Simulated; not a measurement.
Results of a calculation; reference values are marked as such.
Question: The mendelevium ion Md2+, 99 electrons, occupied as [Rn] 5f13. Code: a radial shooting solver on a logarithmic mesh with Libxc functionals. Model: Dirac Kohn-Sham, PBE, spin-unpolarised, spherical densities, finite nucleus; open shells are shared between the two j in proportion to 2j + 1; Fermi nuclear charge, rms radius 5.89 fm (estimated from 0.836 A^(1/3) + 0.57 fm). Some entries of the table are withheld. Estimate them.

orbital,occ.,eigenvalue (hartree),<r> (bohr)
1s1/2,2,-5357.268,0.01181
2s1/2,2,-1038.336,0.04866
2p1/2,2,-1006.250,0.03877
2p3/2,4,-779.9370,0.05031
3s1/2,2,-269.9671,0.1274
3p1/2,2,-254.8906,(1)
3p3/2,4,-201.4863,(2)
3d3/2,4,-177.7563,0.1196
3d5/2,6,-167.5761,0.1255
4s1/2,2,-72.66593,(3)
4p1/2,2,-65.59330,0.2712
4p3/2,4,-51.03176,0.3103
4d3/2,4,-39.87384,0.3037
4d5/2,6,-37.30357,0.3148
4f5/2,6,-22.59968,0.2970
4f7/2,8,-21.88144,0.3023
5s1/2,2,-17.11781,0.5569
5p1/2,2,-14.16998,0.5726
5p3/2,4,-10.36930,0.6547
5d3/2,4,-6.05598,0.7142
5d5/2,6,-5.49623,0.7423
6s1/2,2,-2.80240,1.232
6p1/2,2,-1.92484,(4)
6p3/2,4,-1.35055,(5)
5f5/2,5.57143,-0.78342,1.060
5f7/2,7.42857,-0.70436,1.101

Answer: 
(1) 3p1/2 <r> (bohr): 0.1188
(2) 3p3/2 <r> (bohr): 0.1394
(3) 4s1/2 <r> (bohr): 0.2746
(4) 6p1/2 <r> (bohr): 1.372
(5) 6p3/2 <r> (bohr): 1.654

Time and hardware: the run behind this took 0.18 s of wall time on one thread (processor not recorded).
